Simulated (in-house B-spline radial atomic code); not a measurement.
Whole-atom quantities along the 72-electron series, configuration [Xe] 4f14 5d4. Computed with a radial B-spline atomic code at the basis-set limit: non-relativistic Hartree-Fock, average of the configuration, point nuclei.

For ions that NIST doesn't list, the configuration is carried over from the isoelectronic series.

This level leaves out relativity, spin-orbit splitting included, which matters for heavy ions.

| ion | Z | E/Z² (Eh) | Σ<r²> (bohr²) | n(0)/Z³ (bohr⁻³) | Lamb diamagnetic shielding (ppm) | repulsion over attraction |
| --- | --- | --- | --- | --- | --- | --- |
| Am23+ | 95 | -3.0475 | 11.268 | 0.72254 | 11918.6 | 0.13765 |
| Cm24+ | 96 | ? | ? | ? | ? | ? |
| Bk25+ | 97 | -3.0677 | 10.432 | 0.72308 | 12220.9 | 0.13559 |
| Cf26+ | 98 | -3.0775 | 10.05 | 0.72334 | 12372 | 0.13458 |
| Es27+ | 99 | -3.0872 | 9.6907 | 0.7236 | 12523 | 0.13357 |
| Fm28+ | 100 | -3.0968 | 9.3515 | 0.72385 | 12674.1 | 0.13258 |
| Md29+ | 101 | -3.1062 | 9.0308 | 0.72411 | 12825.1 | 0.13159 |
| No30+ | 102 | -3.1154 | 8.7274 | 0.72435 | 12976.1 | 0.13062 |
| Lr31+ | 103 | -3.1245 | 8.4398 | 0.7246 | 13127 | 0.12965 |
| Rf32+ | 104 | -3.1335 | 8.167 | 0.72484 | 13278 | 0.1287 |
| Db33+ | 105 | -3.1423 | 7.9079 | 0.72507 | 13428.9 | 0.12776 |
| Sg34+ | 106 | -3.151 | 7.6615 | 0.7253 | 13579.8 | 0.12682 |
| Bh35+ | 107 | -3.1596 | 7.427 | 0.72553 | 13730.7 | 0.1259 |
| Hs36+ | 108 | -3.168 | 7.2036 | 0.72576 | 13881.6 | 0.12499 |
| Mt37+ | 109 | -3.1763 | 6.9906 | 0.72598 | 14032.5 | 0.12409 |
| Ds38+ | 110 | ? | ? | ? | ? | ? |
| Rg39+ | 111 | -3.1926 | 6.5932 | 0.72642 | 14334.2 | 0.12232 |
| Cn40+ | 112 | -3.2006 | 6.4075 | 0.72663 | 14485 | 0.12145 |
| Fl42+ | 114 | -3.2162 | 6.0599 | 0.72705 | 14786.6 | 0.11974 |
| Mc43+ | 115 | -3.2238 | 5.897 | 0.72725 | 14937.4 | 0.1189 |
| Lv44+ | 116 | -3.2313 | 5.7408 | 0.72745 | 15088.2 | 0.11807 |
| Ts45+ | 117 | ? | ? | ? | ? | ? |
| Og46+ | 118 | -3.246 | 5.447 | 0.72784 | 15389.7 | 0.11644 |

Task: Fill in the row of Cm24+.

Result: E/Z² (Eh): -3.0577; Σ<r²> (bohr²): 10.837; n(0)/Z³ (bohr⁻³): 0.72281; Lamb diamagnetic shielding (ppm): 12069.8; repulsion over attraction: 0.13661.

Task: Fill in the row of Ds38+.

Result: E/Z² (Eh): -3.1845; Σ<r²> (bohr²): 6.7874; n(0)/Z³ (bohr⁻³): 0.7262; Lamb diamagnetic shielding (ppm): 14183.3; repulsion over attraction: 0.1232.

Task: Fill in the row of Ts45+.

Result: E/Z² (Eh): -3.2387; Σ<r²> (bohr²): 5.5909; n(0)/Z³ (bohr⁻³): 0.72765; Lamb diamagnetic shielding (ppm): 15239; repulsion over attraction: 0.11725.

Task: With what power of Z does the column «Σ<r²> (bohr²)» change over this range?

Result: A fit of the logarithm of its size against log Z from Z = 95 to 118 has slope -3.34. Unscreened non-relativistic hydrogenic orbitals would give -2.

Timing: 23 timed runs behind this needed 0.06 to 0.12 s of wall time each (median 0.11 s), on one thread (processor not recorded).
